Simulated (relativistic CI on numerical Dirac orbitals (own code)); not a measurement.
Computed by Dirac-Coulomb-Breit CI, KLI orbitals optimised for each configuration, model QED (radiative potential, 1s self-energy scaled to tabulated hydrogen-like ionisation energies), unscaled Slater integrals (own radial code, finite nucleus).

The strongest absorption lines from the ground level of an ion, among the configurations computed and to levels below about 8440 eV (vacuum wavelength in Å, gf): 1.8261 (3.6), 2.2589 (0.77), 2.2602 (0.67), 2.2633 (0.56), 3.9504 (2), 3.9573 (0.5), 12.445 (1.2), 12.538 (0.74).

(1) Which ion is it?
A. No⁸³⁺
B. Ds⁸⁹⁺
C. Ds⁹¹⁺
D. Og⁹⁹⁺

Answers

(1) C. Ds⁹¹⁺ has 19 electrons and the ground level 3s2 3p6 3d 2D_3/2; the strongest line goes to 3s2 3p6 4f 2F°_5/2. The pattern of lines fixes the number of electrons, and along that sequence the line energies rise steadily with the charge (about as its square where n changes within one kind of shell, about linearly where n is kept but much faster in heavy ions where fine structure, which grows about as Z⁴, sets the gap, and irregularly where shells cross), which fixes Z. Configurations outside the model, such as inner-shell arrays, can give stronger lines. At this charge energies of transitions that change n are usually good to better than 1 %, and those within a shell (Δn = 0) to a few per cent.

LS names give the leading component of a level, which can be under half, so a name can repeat, a term be missing and a line seem to break the LS rules.

Timing: the run behind this took 0.47 s (wall time) on one thread of Arm Neoverse V2. The host was shared with other jobs.
